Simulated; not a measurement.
Reactions of C$_{9}$H$_{20}$ (`CCCCCCCCC`).

Computed with an electronic-structure code on PBE0-D4/def2-TZVP structures; ΔE is electronic, products minus reactants. CCSD(T)/CBS is the MP2 limit (def2-TZVPP, def2-QZVPP) plus CCSD(T) − MP2 in def2-TZVPP, frozen cores. This one scheme is used for every species. DFT in def2-TZVPP. Triplets are unrestricted, without spin–orbit coupling. For Br outer-core shells are correlated without core-valence functions, which leaves a few kJ/mol of doubt a bond. Scalar relativity is left out up to krypton. Each species was taken in one conformer, which may not be the lowest.

| reaction | PBE-D4 (kJ/mol) |
| --- | --- |
| `CCCCCCCCC` + H₂ → `CCCCCC` + propane | -60 |
| `CCCCCCCCC` + HBr → `CCCCCBr` + `CCCC` | -3 |
| `CCCCCCCCC` + NH₃ → `CCCN` + `CCCCCC` | 30 |
| `CCCCCCCCC` → `CCCCCC(C)(C)C` | -9 |
| `CCCCCCCCC` + HBr → `CCCCBr` + `CCCCC` | -1 |
| `CCCCCCCCC` + `B[SiH2]O` → `B[SiH2]OCC` + `CCCCCCC` | 32 |
| `CCCCCCCCC` + `CCC#N` → `CCCCCCCCCC#N` + ethane | 12 |
| `CCCCCCCCC` → `CCCCCCCC` + `[CH2]` (triplet) | 437 |
| `CCCCCCCCC` + `OC(F)F` → `CCOC(F)F` + `CCCCCCC` | 33 |
| `CCCCCCCCC` + H₂O → `CCCCCCCCO` + CH₄ | 30 |

Problem. Give the CCSD(T)/CBS values in the same order. (An estimate is asked.)

Solution. Computed: -58, 1, 37, -14, 4, 39, 13, 434, 37, 40 kJ/mol.

Largest T1 diagnostic: 0.012, for `CCC#N`.

Wall-clock times of runs on species here: PBE0-D4/def2-TZVP vibrational analysis (16 runs), 0.15 s to 3.8 min each. They ran on 2 to 4 threads of various AMD EPYC and Arm Neoverse processors (where recorded), plus one NVIDIA H100 GPU for one of the runs. Some shared hosts and GPUs; development build.
